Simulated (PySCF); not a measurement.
# `N#C[C@H]1CC[SiH2]SC1`: 4 charge schemes on one density

Compound: C₅H₉NSSi.
Structure used (GFN2-xTB), in Å, numbered top down from 1:
```
atom  x, y, z in Å
N1     3.2640   -1.5761    0.1858
C2     2.2968   -1.0267   -0.0766
C3     1.0647   -0.3345   -0.3843
C4    -0.1062   -1.1140    0.2370
C5    -1.4676   -0.6461   -0.2785
Si6   -1.8045    1.1830    0.1224
S7    -0.0647    2.2283   -0.5778
C8     1.1921    1.1025    0.1261
H9     0.9552   -0.3148   -1.4763
H10    0.0257   -2.1754    0.0057
H11   -0.0634   -1.0108    1.3249
H12   -2.2402   -1.2793    0.1590
H13   -1.5110   -0.8042   -1.3590
H14   -2.9137    1.7426   -0.6279
H15   -1.9028    1.3746    1.5693
H16    1.1180    1.1359    1.2135
H17    2.1506    1.5269   -0.1733
```

Density: PBE0/pcSseg-1 (PySCF); schemes: Mulliken, IAO, Hirshfeld and ESP-fitted. The structure is a single GFN2-xTB conformer in the gas phase; no vibrational or solvent corrections.

**Question.** Do the Mulliken, IAO, Hirshfeld and ESP-fitted schemes agree on where the charge is highest?

**Answer.** All schemes agree: Mulliken Si6 (+0.601); IAO Si6 (+0.689); Hirshfeld Si6 (+0.322); ESP-fitted Si6 (+0.396).

**Question.** Which atoms carry the lowest charge in the Mulliken, IAO, Hirshfeld and ESP-fitted schemes?

**Answer.** The schemes don't all agree: Mulliken C5 (-0.501); IAO C5 (-0.545); Hirshfeld N1 (-0.229); ESP-fitted C8 (-0.502).

**Question.** Tabulate the Mulliken, IAO, Hirshfeld and ESP-fitted charges.

**Answer.** In e:

```
atom                   environment  Mulliken     IAO  Hirshfeld  ESP-fitted
  N1              nitrile nitrogen    -0.238  -0.248     -0.229      -0.421
  C2                nitrile carbon    +0.135  +0.137     +0.087      +0.166
  C3  sp3 carbon next to a nitrile    -0.308  -0.148     -0.006      +0.302
  C4               ring CH2 carbon    -0.185  -0.240     -0.058      -0.090
  C5   sp3 carbon bound to silicon    -0.501  -0.545     -0.157      -0.404
 Si6                  SiH2 silicon    +0.601  +0.689     +0.322      +0.396
  S7     sulfur bonded to C and Si    -0.242  -0.190     -0.095      -0.265
  C8    sp3 carbon bound to sulfur    -0.287  -0.330     -0.062      -0.502
  H9              methine hydrogen    +0.175  +0.174     +0.057      +0.060
 H10            methylene hydrogen    +0.152  +0.152     +0.048      +0.070
 H11            methylene hydrogen    +0.137  +0.139     +0.043      +0.083
 H12            methylene hydrogen    +0.154  +0.156     +0.046      +0.144
 H13            methylene hydrogen    +0.152  +0.151     +0.043      +0.116
 H14                 Si–H hydrogen    -0.055  -0.102     -0.066      -0.041
 H15                 Si–H hydrogen    -0.045  -0.126     -0.076      -0.069
 H16            methylene hydrogen    +0.169  +0.154     +0.046      +0.193
 H17            methylene hydrogen    +0.186  +0.176     +0.054      +0.262
```

Mean size of the charges over all atoms: IAO 0.227 e, Mulliken 0.219 e, ESP-fitted 0.211 e, Hirshfeld 0.088 e. Each set sums to the total charge, 0, to within 0.001 e. The Mulliken scheme gives each basis function's population to the atom it is centred on and halves the overlap population of two atoms between them. The Hirshfeld scheme weights the molecular density at each point by an atom's share of the summed free-atom densities.

**Question.** How many electrons does the ESP-fitted scheme count on C5?

**Answer.** Z − q = 6 − (-0.404) = 6.404.

**Question.** How closely do the schemes follow one another over all atoms?

**Answer.** Correlation coefficient and root-mean-square difference: Mulliken with IAO 0.98, 0.055 e; IAO with Hirshfeld 0.92, 0.173 e; Mulliken with Hirshfeld 0.88, 0.166 e; IAO with ESP-fitted 0.82, 0.160 e; Hirshfeld with ESP-fitted 0.82, 0.173 e; Mulliken with ESP-fitted 0.76, 0.179 e.

**Question.** Sum the charges by element, for elements with more than one atom.

**Answer.** 
| element | atoms | Mulliken | IAO | Hirshfeld | ESP-fitted |
| --- | --- | --- | --- | --- | --- |
| C | 5 | -1.145 | -1.125 | -0.195 | -0.527 |
| H | 9 | +1.024 | +0.875 | +0.196 | +0.817 |

Cost: the PBE0/pcSseg-1 NMR shielding run behind this (17 atoms in its input) took 30 s (wall time) on one thread of Arm Neoverse V1, with a peak memory of 0.95 GiB. The host was shared with other jobs, which can slow a run.
